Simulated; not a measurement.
Basis-set extrapolation for C2H4AlF3O, SMILES `FC(F)(F)C[O][AlH2]` (PBE0-D4/def2-TZVP geometry, frozen core, the Gaussian-basis code of the program). Multiplicity 1, RHF reference.

|  | def2-TZVPP | def2-QZVPP |
| --- | --- | --- |
| HF | -693.415713 | -693.443221 |
| MP2 correlation | -1.383217 | -1.502575 |
| CCSD(T) correlation | -1.457470 | not run |

Energies in hartree. Use E(X) = E(∞) + A·exp(−7.88·√X) for Hartree–Fock and E(X) = E(∞) + B·X^(−2.97) for correlation, with X = 3 and 4, and add CCSD(T) minus MP2 of the smaller set to the MP2 limit.

What is the CCSD(T) energy at the basis-set limit?

HF limit: -693.443221 + (-0.027508) × 0.13774 = -693.44701. MP2 limit: -1.502575 + (-0.119358) × 0.74074 = -1.59099. Higher-order term: -1.457470 − (-1.383217) = -0.07425. Total: -695.11225 hartree, 150.0 kcal/mol below CCSD(T)/def2-TZVPP.

Wall-clock times of runs on this molecule (11 atoms): PBE0-D4/def2-TZVPP single point, 4.3 s; CCSD(T)/def2-TZVPP single point, 8.7 min. They ran on 4 threads of Arm Neoverse V1. The hosts were shared with other jobs. The program was a development build.
